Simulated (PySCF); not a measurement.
# Lr¹⁰¹⁺ (lawrencium, charge +101): Hartree-Fock from Schrödinger to Dirac-Coulomb-Breit

Occupied: 1s1/2. Hartree-Fock calculated with PySCF 2.14 in an even-tempered Gaussian basis (18 s from 38 bohr⁻², ratio 2.3; 16 p from 46 bohr⁻², ratio 2.3), Gaussian nucleus throughout. NR is non-relativistic, sf-X2C the spin-free one-electron X2C Hamiltonian, X2C adds the bare one-electron spin-orbit term, X2C-SNSO screens it by Boettger's factors, DC is four-component Dirac-Coulomb, and the Gaunt and Breit terms are added at first order (total energies over the DC spinors, levels after relaxing the spinors in that mean field). QED terms are absent. Levels marked empty are virtual spinors of this ion.

| level (eV) | NR | sf-X2C | X2C | X2C-SNSO |
| --- | --- | --- | --- | --- |
| 1s1/2 | -142570.8 | -170720.8 | -170720.8 | -170720.8 |
| 2s1/2 (empty) | -34974.2 | -43808.4 | -43808.4 | -43808.4 |
| 2p1/2 (empty) | -34782.2 | -37797.1 | -43600.5 | -43518.1 |
| 2p3/2 (empty) | -34782.2 | -37797.1 | -36000.3 | -36015.7 |
| 3s1/2 (empty) | -15495.2 | -18504.6 | -18504.6 | -18504.6 |

Problem. Where do the four-component calculations put these levels?

Solution. 1s1/2: DC -171009.5, DC+Gaunt -170522.5, DC+Breit -170522.5; 2s1/2 (empty): DC -43850.5, DC+Gaunt -43790.1, DC+Breit -43797.8; 2p1/2 (empty): DC -43519.1, DC+Gaunt -43395.3, DC+Breit -43409.3; 2p3/2 (empty): DC -36033.2, DC+Gaunt -35984.3, DC+Breit -35998.5; 3s1/2 (empty): DC -18516.5, DC+Gaunt -18500.2, DC+Breit -18502.4 (eV).

| Hamiltonian | E (hartree) | E − E(DC) (hartree) | CPU seconds |
| --- | --- | --- | --- |
| NR | -10542.9048 | 2111.3841 | 0.53 |
| sf-X2C | -12643.6078 | 10.6812 | 0.32 |
| X2C | -12643.6078 | 10.6812 | 0.31 |
| X2C-SNSO | -12643.6078 | 10.6812 | 0.32 |
| DC | -12654.2890 | 0.0000 | 8.6 |
| DC+Gaunt | -12636.2880 | 18.0010 | 14 |
| DC+Breit | -12636.2880 | 18.0010 | 96 |

Weight of the small component: 1s1/2 0.168, 2s1/2 0.0429, 2p1/2 0.0429, 2p3/2 0.0354, 3s1/2 0.0181.

Koopmans' value for the highest occupied level at DC+Breit: 170522.5 eV, against an ionisation energy of 170116 ± 8 eV (theoretical estimate listed by NIST; NIST Atomic Spectra Database, ionization energies); the former lacks relaxation, correlation, QED and recoil.

The whole ladder took 120 s of wall time on 1 thread of Intel(R) Xeon(R) Platinum 8488C (shared host), launched as `OMP_NUM_THREADS=1 python relrun2.py TASK.json OUT` (a driver that calls PySCF for each Hamiltonian).
